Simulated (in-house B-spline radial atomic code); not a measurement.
Radial electron density of Rn⁴⁺, [Xe] 4f14 5d10 6s2 6p2. Level of theory: scalar-relativistic (X2C) PW91, spin-polarised, spherical fractional occupations, Fermi nucleus of rms radius 5.6915 fm; calculated with a B-spline radial code for spherical atoms.

One-electron X2C: radii and densities carry no picture-change correction, so inner-shell <1/r> comes out high (for 1s by about 2 % at Z = 33, 5 % at 54, 10 % at 75, 30 % at 118) and <r> low.

Columns: r (bohr), 4πr²n(r) (electrons per bohr), bar.

```
0.000233    4.302 #
 0.00029    5.736 ##
0.000361    7.602 ##
 0.00045    10.04 ###
0.000561    13.19 ####
0.000699    17.22 #####
0.000872    22.38 ######
 0.00109    28.94 ########
 0.00135    36.71 ##########
 0.00169    46.61 ############
  0.0021    57.93 ###############
 0.00262    71.08 ###################
 0.00327    85.41 #######################
 0.00407    99.78 ###########################
 0.00508    113.1 ##############################
 0.00633    123.2 #################################
 0.00789    128.2 ##################################
 0.00983    126.9 ##################################
  0.0123    119.8 ################################
  0.0153    111.1 ##############################
   0.019    106.7 ############################
  0.0237    113.2 ##############################
  0.0296    132.4 ###################################
  0.0369    155.1 #########################################
  0.0459    165.6 ############################################
  0.0572    154.7 #########################################
  0.0714    134.3 ####################################
  0.0889    130.9 ###################################
   0.111    148.9 ########################################
   0.138    154.8 #########################################
   0.172    125.4 #################################
   0.215    93.54 #########################
   0.267    97.44 ##########################
   0.333    108.3 #############################
   0.416    86.05 #######################
   0.518    51.14 ##############
   0.646    34.28 #########
   0.805    29.51 ########
       1    22.08 ######
    1.25    12.88 ###
    1.56     6.95 ##
    1.94    3.775 #
    2.42    1.698 
    3.02   0.5123 
    3.76  0.09349 
    4.69 0.008701 
    5.84 0.0003129 
    7.28 5.309e-06
```

On this grid the curve has 4 maxima, near 0.00789, 0.0459, 0.138, 0.333 bohr.

The 6p up radial function P(r) = rR(r), positive near the nucleus:

| r (bohr) | P |
| --- | --- |
| 0.000561 | 0.00101 |
| 0.000872 | 0.001855 |
| 0.00135 | 0.003448 |
| 0.0021 | 0.006543 |
| 0.00327 | 0.01251 |
| 0.00508 | 0.02365 |
| 0.00789 | 0.04353 |
| 0.0123 | 0.07591 |
| 0.019 | 0.1173 |
| 0.0296 | 0.1473 |
| 0.0459 | 0.1104 |
| 0.0714 | -0.04142 |
| 0.111 | -0.1963 |
| 0.172 | -0.05897 |
| 0.267 | 0.2649 |
| 0.416 | 0.05561 |
| 0.646 | -0.4244 |
| 1 | -0.05251 |
| 1.56 | 0.7239 |
| 2.42 | 0.6942 |
| 3.76 | 0.1971 |
| 5.84 | 0.01223 |

Run time: the calculation behind this needed 0.67 s of wall time on one thread (processor not recorded).
